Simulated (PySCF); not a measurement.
Al2H6O2, neutral, multiplicity 1. Atoms are numbered in the order given.

```xyz
10

Al     0.0000     0.0000     1.4444
Al     0.0000     0.0000    -1.4444
O      0.0000     1.1914     0.0000
H      0.0000     2.1557     0.0000
H      1.3840     0.0000     2.2187
H     -1.3840     0.0000     2.2187
O      0.0000    -1.1914     0.0000
H      0.0000    -2.1557     0.0000
H      1.3840     0.0000    -2.2187
H     -1.3840     0.0000    -2.2187
```
Charge 0, spin multiplicity 1.

Geometry optimised at TPSSh-D3(BJ)/def2-SVP. The geometry has at least one imaginary mode, so it is a saddle point at that level. The isomer is the one that the SMILES or the coordinates give; other isomers of the formula were not compared.

Computed with M06-2X/def2-TZVP (PySCF).

ESP charges are fitted to the potential on shells at 1.4 to 2.0 van der Waals radii. Atomic charges (e):

```
atom  IAO  meta-Löwdin  ESP fit  Mulliken
----  ---  -----------  -------  --------
Al1     …         0.71     0.68      0.45
Al2     …         0.71     0.68      0.45
O3      …        -0.74    -0.63     -0.53
H4      …         0.37     0.46      0.35
H5      …        -0.17    -0.26     -0.13
H6      …        -0.17    -0.26     -0.13
O7      …        -0.74    -0.63     -0.53
H8      …         0.37     0.46      0.35
H9      …        -0.17    -0.26     -0.13
H10     …        -0.17    -0.26     -0.13
```

### Question
Fill in the missing entries. (The exact figures need the calculation; the answer reports its results.)

### Answer

- Al1, IAO: 0.88
- Al2, IAO: 0.88
- O3, IAO: -0.79
- H4, IAO: 0.39
- H5, IAO: -0.24
- H6, IAO: -0.24
- O7, IAO: -0.79
- H8, IAO: 0.39
- H9, IAO: -0.24
- H10, IAO: -0.24
